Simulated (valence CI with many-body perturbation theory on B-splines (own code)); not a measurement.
The numbers below are computed, except where a source is named.
**Ladder of approximations for Ds77+**

Level of theory: relativistic CI+MBPT: five valence electrons over a frozen Dirac-Fock core [Ar] 3d10, a basis of 9 s, 9 p, 8 d, 6 f, 3 g, 1 h functions for each j, with the one-electron correlation potential Σ1 (screened to all orders), the two-electron term Σ2, the three-electron term Σ3, Breit, model QED; selected single and double excitations, second order for the rest (own B-spline code, finite nucleus).

The last digits are not significant, and no measured levels were compared; by estimate large intervals hold to a few tenths of a per cent, small ones and those within an open d or f shell to about a per cent. Among the levels kept, up to 600 cm⁻¹ of a level comes from second order outside the variational space, and about a tenth of that is noise between levels of different J, which matters for small intervals.

Each rung adds one term. CI alone is the Dirac-Coulomb CI over the frozen core; QED comes last and gives the full result, which names the levels. Energies are above (4s^2 4p1/2^2 4p3/2) J=3/2 on the same rung, in eV.

Levels are named by their leading jj configuration (3d3/2^4 stands for four electrons in 3d with j = 3/2), which in mixed levels can hold well under half, so a name can repeat and another be missing. Letters in brackets count levels of one name in rising energy.

```
                             Level  CI alone
        (4s^2 4p1/2^2 4d3/2) J=3/2     293.5
        (4s^2 4p1/2^2 4d5/2) J=5/2     465.2
        (4s^2 4p1/2^2 4f5/2) J=5/2     776.9
        (4s^2 4p1/2^2 4f7/2) J=7/2     832.6
        (4s^2 4p1/2 4p3/2^2) J=3/2     848.9
        (4s^2 4p1/2 4p3/2^2) J=5/2     858.2
        (4s^2 4p1/2 4p3/2^2) J=1/2     869.9
        (4s 4p1/2^2 4p3/2^2) J=5/2    1056.9
        (4s 4p1/2^2 4p3/2^2) J=1/2    1083.9
        (4s 4p1/2^2 4p3/2^2) J=3/2    1085.9
(4s^2 4p1/2 4p3/2 4d3/2) J=5/2 [a]    1140.2
(4s^2 4p1/2 4p3/2 4d3/2) J=3/2 [a]    1142.0
(4s^2 4p1/2 4p3/2 4d3/2) J=1/2 [a]    1141.8
    (4s^2 4p1/2 4p3/2 4d3/2) J=7/2    1150.1
(4s^2 4p1/2 4p3/2 4d3/2) J=5/2 [b]    1177.3
(4s^2 4p1/2 4p3/2 4d3/2) J=3/2 [b]    1182.0
```

**Question.** What do these energies become with core correlation, Breit and QED?

**Answer.** (4s^2 4p1/2^2 4d3/2) J=3/2 290.7 (-2.85); (4s^2 4p1/2^2 4d5/2) J=5/2 459.9 (-5.30); (4s^2 4p1/2^2 4f5/2) J=5/2 769.7 (-7.15); (4s^2 4p1/2^2 4f7/2) J=7/2 824.3 (-8.34); (4s^2 4p1/2 4p3/2^2) J=3/2 841.4 (-7.45); (4s^2 4p1/2 4p3/2^2) J=5/2 850.3 (-7.84); (4s^2 4p1/2 4p3/2^2) J=1/2 862.3 (-7.60); (4s 4p1/2^2 4p3/2^2) J=5/2 1048.8 (-8.06); (4s 4p1/2^2 4p3/2^2) J=1/2 1075.6 (-8.29); (4s 4p1/2^2 4p3/2^2) J=3/2 1077.1 (-8.83); (4s^2 4p1/2 4p3/2 4d3/2) J=5/2 [a] 1129.6 (-10.58); (4s^2 4p1/2 4p3/2 4d3/2) J=3/2 [a] 1131.5 (-10.53); (4s^2 4p1/2 4p3/2 4d3/2) J=1/2 [a] 1131.6 (-10.25); (4s^2 4p1/2 4p3/2 4d3/2) J=7/2 1139.1 (-10.95); (4s^2 4p1/2 4p3/2 4d3/2) J=5/2 [b] 1165.4 (-11.82); (4s^2 4p1/2 4p3/2 4d3/2) J=3/2 [b] 1169.9 (-12.06).

**Question.** How does the ionisation energy move along the ladder, and which term matters most?

**Answer.** CI alone 6287.6, + Σ1 6289.4, + Σ2 6290.3, + Σ3 6289.8, + Breit 6283.3, + QED 6281.8 eV. The largest step is Breit, -6.5 eV. NIST lists 6280 ± 120 eV (theoretical).

The run behind this needed 4.2 min of wall time on one thread of Arm Neoverse V1. The host was shared, so the time is rough.
